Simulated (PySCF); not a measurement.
# Vertical ionisation energy: calculation against experiment

These are calculated values, ωB97X-D3(BJ)/ma-def2-TZVP in PySCF (grid level 2) at geometries from PBE0-D3(BJ)/ma-def2-SVP. The prefix ma- adds one diffuse s and one diffuse p function on all atoms but H.

| molecule | computed / eV | measured / eV | difference |
| --- | --- | --- | --- |
| `C1=CSCC1` (C4H6S) | 8.06 | 8.11 | -0.05 |
| cyclohexene, `C1=CCCCC1` (C6H10) | 9.01 | 9.12 | -0.11 |
| trimethylgallium, `[CH3][Ga]([CH3])[CH3]` (C3H9Ga) | 9.70 | 9.76 | -0.06 |
| bromocyclopropane, `BrC1CC1` (C3H5Br) | 10.01 | 9.93 | 0.08 |
| 2H-azirine, `C1=NC1` (C2H3N) | 10.69 | 10.58 | 0.11 |
| `O=CC=O` (C2H2O2) | 10.74 | 10.60 | 0.14 |
| `CB(C)F` (C2H6BF) | 11.28 | 11.23 | 0.04 |
| methylsilane, `C[SiH3]` (CH6Si) | 11.74 | 11.60 | 0.14 |
| aluminum fluoride, `[F][Al]([F])[F]` (AlF3) | 14.93 | 15.45 | -0.52 |
| sulfur hexafluoride, `F[S@OH5](F)(F)(F)(F)F` (F6S) | 15.52 | 15.70 | -0.18 |

Measured values: NIST Chemistry WebBook, evaluated or the median of agreeing entries (photoelectron band maxima). Mean signed difference -0.04 eV, mean absolute 0.14 eV, over these rows.

aluminum fluoride: the gap is larger than usual, and may come from another state, site, conformer or species, from an onset or band maximum that doesn't mark the energy named, from the functional or basis, or from an outlying measurement.

Q: What do calculation and experiment give for diphosphorus, `P#P` (P2)?

A: Computed 10.45 eV, measured 10.73 eV.

Differences come from unrounded values, so a last digit can differ from that of the printed terms.

Run times: 11 timed runs behind this (inputs of 2 to 16 atoms) needed 29 s to 75 min of wall time each (median 8.8 min), on one thread of various Arm Neoverse and Intel Xeon processors. The hosts were shared, so the times are rough.
